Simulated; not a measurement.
`BCS[SiH](F)Cl` + H₂ → `BCS[SiH2]F` + HCl  (hydrogenolysis of the Si–Cl bond)

Program: an electronic-structure code. Geometries: PBE0-D4/def2-TZVP. ΔE: electronic, gas phase. CBS: MP2 limit from def2 TZ/QZ plus the TZ coupled-cluster correction, frozen cores. This one scheme is used for every species. DFT in def2-TZVPP. One conformer a species, not always the lowest. Close contacts that the SMILES don't draw, and that count in the energies: S···B 2.11 Å in `BCS[SiH](F)Cl`.

Problem. Is it downhill or uphill in electronic energy at CCSD(T)/CBS, and by how much? (An estimate is asked.)

Solution. Computed: Uphill: ΔE = +109.6 kJ/mol.

Problem. What do these levels give: r2SCANh-D4, r2SCAN0-D4, LC-ωPBE, SCS-MP2/def2-TZVPP, SCS-MP2/def2-QZVPP, MP2/CBS(def2)? (Best estimate.)

Solution. The program gave: r2SCANh-D4 119.7, r2SCAN0-D4 116.4, LC-ωPBE 100.0, SCS-MP2/def2-TZVPP 103.6, SCS-MP2/def2-QZVPP 105.9, MP2/CBS(def2) 126.5 kJ/mol.

Problem. What do rigid-rotor, harmonic-oscillator terms from PBE0-D4/def2-TZVP frequencies (298.15 K, 1 bar) make of the CCSD(T)/CBS value? (Best estimate.)

Solution. The calculation gave: ΔZPE = +2.1 kJ/mol, ΔH = +111.5 kJ/mol, ΔS = 55 J/(mol·K), ΔG = +94.9 kJ/mol. Modes under 50 cm⁻¹ make the entropy rough.

Largest T1 diagnostic among the species: 0.012.

In def2-TZVPP, CCSD(T) changes the Hartree–Fock value by +56.9 kJ/mol (the triples alone add +12.5 kJ/mol) and MP2 changes it by +73.8 kJ/mol. At CCSD(T), def2-SVP lies −17.2 kJ/mol from the extrapolated value and def2-TZVPP −4.9 kJ/mol.

Wall times of runs on species here (2 to 11 atoms): CCSD(T)/def2-QZVPP single point (2 runs), 0.15 to 0.95 s each on 2 threads; r2SCAN0-D4/def2-TZVPP single point (4 runs), 0.15 to 9.5 s each on 2 to 4 threads; PBE0-D4/def2-TZVP relaxation (4 runs), 0.15 to 64 s each on 2 to 4 threads; CCSD(T)/def2-TZVPP single point (4 runs), 0.1 s to 6.4 min each on 2 to 4 threads. The processor was Arm Neoverse V1 (where recorded). Some hosts were shared, so the times are rough. The program was a development build.
